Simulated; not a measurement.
Lr XXXIX, configuration [Kr] 4d10 4f14 5s2 5p3. Method: scalar-relativistic Kohn-Sham, r2SCAN, spin-polarised, spherical densities, finite nucleus; open shells are filled with parallel spins first (spin-orbit coupling, left out, can overturn this in heavy ions); meta-GGA in the generalised Kohn-Sham scheme; Fermi nuclear charge, rms radius 5.95 fm (estimated from 0.836 A^(1/3) + 0.57 fm); computed with a radial shooting solver on a logarithmic mesh with Libxc functionals.

Normalised radial functions P(r) = r R(r), r in bohr:

r,4d up
0.0007179,0.0000
0.0008225,0.0001
0.0009349,0.0001
0.001063,0.0001
0.001208,0.0002
0.001373,0.0002
0.00156,0.0003
0.001787,0.0005
0.002031,0.0007
0.002309,0.0010
0.002624,0.0013
0.002982,0.0019
0.003389,0.0026
0.003883,0.0037
0.004413,0.0051
0.005016,0.0071
0.005701,0.0098
0.006479,0.0136
0.007364,0.0188
0.00837,0.0259
0.009589,0.0362
0.0109,0.0496
0.01239,0.0674
0.01408,0.0913
0.016,0.1227
0.01819,0.1636
0.02083,0.2198
0.02368,0.2871
0.02691,0.3704
0.03059,0.4711
0.03477,0.5891
0.03951,0.7226
0.04527,0.8755
0.05145,1.0202
0.05848,1.1511
0.06646,1.2486
0.07554,1.2894
0.08585,1.2474
0.09836,1.0860
0.1118,0.8084
0.1271,0.4092
0.1444,-0.0899
0.1641,-0.6449
0.1865,-1.1918
0.212,-1.6565
0.2429,-1.9846
0.2761,-2.0922
0.3138,-1.9992
0.3566,-1.7405
0.4053,-1.3799
0.4606,-0.9920
0.5278,-0.6227
0.5998,-0.3566
0.6817,-0.1792
0.7748,-0.0778
0.8806,-0.0286
1.001,-0.0086
1.147,-0.0019
1.303,-0.0004
1.481,0.0000
1.684,0.0000

4d up: eigenvalue -2342.6 eV, 1 radial node at r = 0.141 bohr, <r> = 0.295 bohr, 90 % of the charge inside 0.433 bohr.

Timing: the run behind this needed 0.24 s on one thread (processor not recorded).
